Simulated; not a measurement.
Reaction (redistribution): `C=[C]([AlH2])[SiH2]S` + `C=C[SiH2]O` → `C=[C]([AlH2])[SiH2]O` + `C=C[SiH2]S`

Gas-phase electronic energies from the program, PBE0-D4/def2-TZVP geometries. CCSD(T)/CBS is the MP2 limit (def2-TZVPP, def2-QZVPP) plus CCSD(T) − MP2 in def2-TZVPP, frozen cores. Functionals use def2-TZVPP. One conformer a species, not always the lowest. Close contacts that the SMILES don't draw, and that count in the energies: S···Al 2.57 Å in `C=[C]([AlH2])[SiH2]S`.

CCSD(T)/CBS gives +0.15 eV.

(1) Another level gave +0.06 eV. Which?
A. r2SCANh/def2-TZVPP
B. HF/def2-TZVPP
C. BHLYP/def2-TZVPP
D. RPA@PBE/def2-TZVPP

Largest T1 diagnostic among the species: 0.012.

Answers

(1) C. BHLYP 0.06, r2SCANh 0.23, HF/def2-TZVPP -0.07, RPA@PBE/def2-TZVPP 0.14 eV.

Leaving LDA and LC-ωPBE aside and taking each functional with its dispersion term where it has one, the values, not all of them listed here, spread over 0.17 eV, from B2PLYP to PBE-D4. LDA lies +0.11 eV from PBE without D4. The D4 term adds +0.06 eV with B3LYP and +0.03 eV with PBE0; it sums over pairs of atoms, weighted by their polarisabilities, and B3LYP, whose exchange is more repulsive, gets the larger term.

B3LYP here is the variant with VWN-RPA as its local correlation; programs differ in this.

CCSD(T)/CBS has its own doubt, a few kJ/mol and more with outer-core shells, so smaller differences from it don't rank the levels.

Wall-clock times of runs on species here (10 to 12 atoms): LC-wPBE/def2-TZVPP single point (3 runs), 3 to 4 s each; PBE0-D4/def2-TZVPP single point (4 runs), 3.5 to 5.5 s each; PBE0-D4/def2-TZVP relaxation (4 runs), 26 s to 2.8 min each; PBE0-D4/def2-TZVP vibrational analysis (4 runs), 2.9 to 4 min each. They ran on 2 to 4 threads of Arm Neoverse V1 or Arm Neoverse V2 (where recorded). Some hosts were shared, so the times are rough. The program was a development build.
